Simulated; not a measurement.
Reactions of CH₅GeNSe, SMILES `[NH2][GeH2][CH]=[Se]`.

Program: an electronic-structure code. Geometries: PBE0-D4/def2-TZVP. ΔE: electronic, gas phase. CCSD(T)/CBS is the MP2 limit (def2-TZVPP, def2-QZVPP) plus CCSD(T) − MP2 in def2-TZVPP, frozen cores. This one scheme is used for every species, atoms too. For atomizations the MP2-based limit and the directly extrapolated one differ by several kJ/mol either way, and by 10 to 25 for some Ge, Se and Sn compounds, so smaller differences from it don't rank the levels. DFT in def2-TZVPP. No spin–orbit coupling; open shells (•) take unrestricted orbitals. Spin–orbit coupling would lower the free atoms: a little for C; clearly for Ge, Se. Bonds to Ge, Se are less sure, by a few kJ/mol each and by 10 to 20 or more in all where they break to atoms, as the def2 sets lack core-valence functions. Scalar relativity is left out up to krypton. One conformer a species, not always the lowest.

```
                                                                      reaction  B2PLYP (kJ/mol)  ωB97X-V (kJ/mol)  MP2/CBS(def2) (kJ/mol)  PBE0-D4 (kJ/mol)  CCSD(T)/CBS(def2) (kJ/mol)
                         `[NH2][GeH2][CH]=[Se]` + H₂ → `[GeH3][CH]=[Se]` + NH₃              -16               -14                      -7               -17                         -13
                                 `[NH2][GeH2][CH]=[Se]` → `NC=[Se]` + `[GeH2]`              123               133                     165               125                         147
                           `[NH2][GeH2][CH]=[Se]` → C• + Ge• + 5 H• + N• + Se•             2775              2819                    2855              2797                        2829
`[NH2][GeH2][CH]=[Se]` + `N[SiH](O)Cl` → `[NH2][GeH2][O][SiH](N)Cl` + `C=[Se]`              -64               -69                     -60               -59                         -63
                      `[NH2][GeH2][CH]=[Se]` + H₂O → `[NH2][GeH3]` + `OC=[Se]`               17                14                      41                14                          37
                    `[NH2][GeH2][CH]=[Se]` + `PS` → `PSC=[Se]` + `[NH2][GeH3]`               -6                 2                      -3               -11                           5
 `[NH2][GeH2][CH]=[Se]` + `N[SiH](N)F` → `[NH2][GeH2][NH][SiH](N)F` + `C=[Se]`              -29               -33                     -29               -28                         -31
                              `[NH2][GeH2][CH]=[Se]` → `C=[Se]` + `[NH2][GeH]`               68                86                      96                86                          81
                     `[NH2][GeH2][CH]=[Se]` + HCl → `ClC=[Se]` + `[NH2][GeH3]`               37                41                      45                36                          48
                `[NH2][GeH2][CH]=[Se]` + `FCS` → `[NH2][GeH2][S]CF` + `C=[Se]`              -59               -61                     -59               -62                         -59
```

Largest T1 diagnostic: 0.017, for `NC=[Se]`.

Wall times of runs on species here (2 to 14 atoms): PBE0-D4/def2-TZVPP single point (21 runs), 0.05 to 7.5 s each on 2 to 4 threads, plus one NVIDIA H100 GPU for 2 of the runs; wB97X-V/def2-TZVPP single point (21 runs), 0.15 to 16 s each on 2 to 4 threads, plus one NVIDIA H100 GPU for 2 of the runs; CCSD(T)/def2-QZVPP single point (8 runs), 0.15 to 65 s each on 2 to 4 threads; CCSD(T)/def2-TZVPP single point (21 runs), 0.1 s to 2.5 min each on 2 to 4 threads, plus one NVIDIA H100 GPU for 3 of the runs; PBE0-D4/def2-TZVP relaxation (21 runs), 0.15 to 50 s each on 2 to 4 threads, plus one NVIDIA H100 GPU for 3 of the runs; PBE0-D4/def2-TZVP vibrational analysis (18 runs), 0.15 s to 3.2 min each on 2 to 4 threads. They ran on various AMD EPYC and Arm Neoverse processors (where recorded). Some hosts and some GPUs were shared, and the program was a development build.
